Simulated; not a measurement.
At73+, configuration [Ne] 3s2 (the NIST ground configuration).

Calculated with a radial shooting solver on a logarithmic mesh with Libxc functionals: Dirac Kohn-Sham, PBE, spin-unpolarised, spherical densities, point nucleus.

Energy parts (eV):
| part | energy |
|---|---|
| total | -431843.13 |
| kinetic | 534784.12 |
| electron-nucleus | -992937.65 |
| Hartree | 31131.32 |
| exchange-correlation | -4820.92 |

Orbitals (lengths in bohr, moments of r in powers of bohr; <r^-3> diverges for s and p1/2; r(max) is where P^2 peaks; r(90%) holds 90 % of the orbital's charge):
| orbital | occ. | eigenvalue (eV) | <r^-3> | r(max) | <r^4> | r(90%) | small-component weight |
|---|---|---|---|---|---|---|---|
| 1s1/2 | 2 | -102696.9 | - | 0.009286 | 2.936e-07 | 0.0281 | 1.06e-01 |
| 2s1/2 | 2 | -23905.17 | - | 0.05415 | 0.00003891 | 0.0985 | 2.53e-02 |
| 2p1/2 | 2 | -23337.35 | - | 0.03931 | 0.00002253 | 0.0857 | 2.52e-02 |
| 2p3/2 | 4 | -20657.22 | 27470 | 0.04721 | 0.00003725 | 0.0974 | 2.21e-02 |
| 3s1/2 | 2 | -9801.897 | - | 0.1456 | 0.001040 | 0.223 | 1.01e-02 |

The highest occupied level is 3s1/2 at -9801.9 eV. For comparison, the ionisation energy in NIST's Atomic Spectra Database is 9830 eV (theoretical). In exact Kohn-Sham theory the highest level is minus the ionisation energy, but local and semilocal functionals leave it too shallow, through self-interaction and a potential that decays too fast; potentials with the right tail come closer. Summed over all electrons, <r^2> = 0.08732 bohr^2, which gives a Langevin (diamagnetic) susceptibility term of -0.0692 x 10^-6 cm^3/mol. The density falls to 0.001 e/bohr^3 at r = 0.45 bohr.

Timing: the run behind this took 0.07 s of wall time on one thread (processor not recorded).
